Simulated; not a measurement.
# One molecule, several partners

H₂O beside different partners, each pair relaxed from a docking trial to one local arrangement, named by its closest contact against the van der Waals radii; a more strongly bound one may exist. Pairs that react, share a proton or have a doubtful reference are left out. Counterpoise interaction energies from the frozen fragments; negative means bound. Gas-phase electronic energies, without zero-point energy, by CCSD(T) at an estimated basis limit (MP2 extrapolated from triple and quadruple zeta, plus CCSD(T) − MP2 in triple zeta); the program, def2-TZVPPD and QZVPPD, frozen cores, on PBE0-D4/def2-TZVP structures. Extrapolation: Hartree–Fock as exp(−7.88 √X), correlation as X^−2.97.

```csv
partner,"closest contact, atom of H₂O first (Å)",interaction energy (kJ/mol)
NH₃,H···N 1.94,?
Cl₂,H···Cl 2.66,-4.6
CH₃F (SMILES CF),H···F 2.02,-16.1
HBr,O···H 1.82,-19.9
NH₄⁺,O···H 1.59,-89.0
C₅H₁₂ (SMILES CC(C)(C)C),O···H 2.78,-4.3
```

Question: What is the interaction energy with NH₃? (An estimate is asked for; the value comes from the calculation.)

Answer: The calculation gives: -27.2 kJ/mol. It counts from the two fragments frozen as in the pair.

Question: Which of these pairs would not bind at these structures without electron correlation? (Judge from chemistry; the calculation decides.)

Answer: Computed: Cl₂, C₅H₁₂ (SMILES CC(C)(C)C): the Hartree–Fock interaction is repulsive at this distance, so correlation does the binding there; at its own, longer distance Hartree–Fock may still bind a polar pair.

No T1 diagnostic of these runs exceeds 0.011. The filled d shells of Br are correlated in sets not built for that, so values that involve them are less sure.

For scale, one of the runs: CCSD(T)/def2-TZVPPD, 463 basis functions (an equivalent command: `dft run in.yaml --threads 2 --backend cuda`). Hardware: 2 CPU threads and a share of one NVIDIA H100, shared host. Wall time 2.6 min; peak host memory 2.6 GiB.
